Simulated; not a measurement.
All-electron atom: the phosphorus ion P2+ in [Ne] 3s1.75 3p1 4f0.25 (fractional occupations, a model configuration).

Method: non-relativistic Kohn-Sham, PBE, spin-polarised, spherical densities, point nucleus; open shells are filled with parallel spins first; computed with a radial shooting solver on a logarithmic mesh with Libxc functionals.

Energy parts (eV):
total: -9244.556
kinetic: 9233.193
electron-nucleus: -21689.895
Hartree: 3817.848
exchange-correlation: -605.702

Orbitals (lengths in bohr, moments of r in powers of bohr; r(max) is where P^2 peaks):
orbital  occ.  eigenvalue (eV)   r(max)    <r^2>
1s up       1        -2104.902  0.06803  0.01454
1s down     1        -2104.704  0.06803  0.01454
2s up       1        -199.3425   0.4202   0.3234
2s down     1        -199.1093   0.4203   0.3231
2p up       3        -150.8899   0.3542   0.2945
2p down     3        -150.6020   0.3544   0.2940
3s up       1         -36.5132    1.511    3.407
3s down  0.75         -34.5812    1.499    3.427
3p up       1         -26.7574    1.656    4.303
3p down     0         -24.8662    1.652    4.396
4f up    0.25          -5.1822    5.936    48.48

The highest occupied level is 4f up at -5.182 eV. The configuration is held as typed, so some empty levels lie below it. The spin density at the nucleus is 1.906 e/bohr^3 (1s -0.067, 2s 0.036, 3s 1.936), a Fermi contact field of 99.9 T. Virial ratio -V/T = 2.00123.

Timing: the calculation behind this took 0.17 s on one thread (processor not recorded).
